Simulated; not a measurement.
`C=[CH][AlH][F]` + `C=N` → `N=[CH][AlH][F]` + `C=C`  (formal exchange of groups at the Al–C bond)

Gas-phase electronic energies from the program, PBE0-D4/def2-TZVP geometries. CCSD(T)/CBS is the MP2 limit (def2-TZVPP, def2-QZVPP) plus CCSD(T) − MP2 in def2-TZVPP, frozen cores. This one scheme is used for every species. Functionals use def2-TZVPP. B3LYP here is the variant with VWN-RPA as its local correlation; programs differ in this. Each species was taken in one conformer, which may not be the lowest.

```csv
level,ΔE (kJ/mol),difference from CCSD(T)/CBS
LDA (SPW92),19.6,-2.3
r2SCAN-D4,21.8,-0.1
B97M-V,23.1,1.2
BHLYP-D4,23.8,1.9
ωB97X-V,22.1,0.2
PBE-QIDH,24.7,2.8
BLYP,17.9,-4.0
PBE0,22.2,0.3
B3LYP,20.5,-1.4
HF/def2-QZVPP,26.5,4.6
CCSD(T)/CBS,21.9,0
```

Largest T1 diagnostic among the species: 0.013.

From PBE to PBE0 (25 % exact exchange), in def2-TZVPP and without D4, ΔE moves by +3.1 kJ/mol. Leaving LDA and LC-ωPBE aside and taking each functional with its dispersion term where it has one, the values, not all of them listed here, spread over 6.6 kJ/mol, from BLYP-D4 to PBE-QIDH.

CCSD(T)/CBS has its own doubt, a few kJ/mol and more with outer-core shells, so smaller differences from it don't rank the levels.

Wall times of runs on species here (5 to 8 atoms): BLYP-D4/def2-TZVPP single point (4 runs), 0.5 to 3.4 s each; PBE0-D4/def2-TZVP vibrational analysis (4 runs), 11 s to 2.8 min each. They ran on 2 threads of AMD EPYC 7R13 or Intel Xeon at 2.5 GHz (where recorded). Some hosts were shared, and the program was a development build.
